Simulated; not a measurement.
C18H14OS2⁻, that is S-phenylthianthrenium hydroxide with one electron more, relaxed as a doublet with UKS PBE-D4/def2-SVP, starting from the PBE-D4/def2-SVP geometry of the neutral singlet. Force threshold 0.03 eV/Å.

The highest occupied level of the relaxed charge -1 doublet lies above zero (up to 1.46 eV). Energy differences put its binding near zero (0.04 eV; each at its own geometry, against the charge 0 singlet, at PBE0-D4/def2-TZVP), which leaves it undecided.

Start:

```xyz
35

O    -0.9387    1.1033    2.6022
H    -1.4476    0.4955    3.1770
C     2.3044    3.4468   -0.0548
C     1.5691    2.7106   -0.9977
C     0.8099    1.6034   -0.5918
C     0.7840    1.2582    0.7667
S    -0.1496   -0.1830    1.3421
C     0.7556   -1.4043    0.0894
C     2.0964   -1.2467   -0.3037
C     2.8106   -2.3168   -0.8665
C     2.1903   -3.5634   -1.0449
C     0.8539   -3.7377   -0.6611
C     0.1536   -2.6619   -0.0837
S    -1.5220   -2.9566    0.4724
C    -2.2750   -1.4079    0.0426
C    -3.5196   -1.4092   -0.6203
C    -4.1558   -0.2020   -0.9287
C    -3.5546    1.0205   -0.5785
C    -2.3265    1.0364    0.0912
C    -1.6863   -0.1769    0.3912
C     1.4929    1.9959    1.7246
C     2.2666    3.0870    1.3016
H     2.9048    4.3102   -0.3789
H     1.5868    2.9951   -2.0605
H     0.2475    1.0085   -1.3254
H     2.6043   -0.2809   -0.1603
H     3.8602   -2.1734   -1.1658
H     2.7447   -4.4029   -1.4906
H     0.3449   -4.7021   -0.8116
H    -3.9721   -2.3733   -0.8955
H    -5.1266   -0.2143   -1.4464
H    -4.0571    1.9716   -0.8090
H    -1.8789    1.9736    0.4462
H     1.3957    1.7288    2.7844
H     2.8342    3.6679    2.0441
```

```tsv
step	energy (eV)	largest force component (eV/Å)	SCF passes
1	-42553.6397	0.855	64
2	-42553.7711	0.481	37
3	-42553.8213	0.398	30
4	-42553.8510	0.366	31
5	-42553.8712	0.237	30
6	-42553.8811	0.167	29
7	-42553.8845	0.078	30
8	-42553.8853	0.036	31
9	-42553.8857	0.014	31
```

Force components are those of the run's own axes.

End:

```xyz
35

O    -0.997    1.009    2.653
H    -1.407    0.279    3.159
C     2.377    3.413   -0.145
C     1.872    2.510   -1.092
C     1.053    1.437   -0.707
C     0.739    1.273    0.671
S    -0.096   -0.214    1.242
C     0.792   -1.418    0.036
C     2.189   -1.297   -0.140
C     2.942   -2.363   -0.679
C     2.306   -3.556   -1.052
C     0.916   -3.690   -0.892
C     0.169   -2.622   -0.332
S    -1.546   -2.962    0.019
C    -2.325   -1.376   -0.114
C    -3.661   -1.339   -0.555
C    -4.350   -0.115   -0.633
C    -3.681    1.080   -0.278
C    -2.357    1.048    0.159
C    -1.654   -0.179    0.219
C     1.223    2.186    1.630
C     2.034    3.250    1.226
H     3.028    4.244   -0.461
H     2.116    2.643   -2.160
H     0.621    0.752   -1.450
H     2.691   -0.370    0.174
H     4.031   -2.254   -0.803
H     2.890   -4.390   -1.474
H     0.397   -4.613   -1.194
H    -4.147   -2.280   -0.861
H    -5.400   -0.095   -0.963
H    -4.210    2.045   -0.339
H    -1.839    1.957    0.495
H     0.891    2.030    2.667
H     2.393    3.974    1.975
```

By distances, no bond broke or formed. The bond that changes most is O1–S7, from 1.97 to 2.07 Å (atoms count from 1).

No frequencies were taken in this run, so the end may be a saddle point.

Run time 60 s (2 threads of AMD EPYC 7R13 on a shared host and a share (18 GiB) of an NVIDIA H100 80GB HBM3).
